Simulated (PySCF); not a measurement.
**¹⁹F chemical shifts**

Computational details: shieldings: GIAO PBE0/pcSseg-1, geometry from GFN2-xTB, in PySCF 2.14.0 with density-fitted response routines (single conformer, gas phase, rapidly exchanging positions averaged, relativity neglected).

Shieldings were converted by a linear fit to measured shifts: ¹⁹F (scatter 6.0 ppm rms, 7.0 ppm with the 5 outliers that the fit left out vs CFCl3, solution or neat liquid, with a term for F on sp3 carbon). Occasional misses reach two or three times the rms, and more in compound classes unlike the fitted ones.

Match the shifts -89.5, -107.7, -122.6, -173.2, -214.5 ppm to `CP(C)c1ccccc1F`, `CC[SiH2][C@@H]1S[C@@H]1F`, `CSc1cc(F)nnc1C`, `CSc1nnc(C)cc1F`, `C=N[Si@@H]1NC[C@@H](CF)N1`.

Answers

-89.5: CSc1cc(F)nnc1C (aryl fluorine); -107.7: CP(C)c1ccccc1F (aryl fluorine); -122.6: CSc1nnc(C)cc1F (aryl fluorine); -173.2: CC[SiH2][C@@H]1S[C@@H]1F (fluorine on an sp3 carbon); -214.5: C=N[Si@@H]1NC[C@@H](CF)N1 (fluorine on an sp3 carbon).

Run times: 5 timed runs behind this (PBE0/pcSseg-1 NMR shielding; inputs of 16 to 20 atoms) took 33 s to 2.4 min of wall time each (median 44 s), on one thread of Arm Neoverse V2 or Intel Xeon at 2.5 GHz (where recorded). Some hosts were shared with other jobs, which can slow a run.
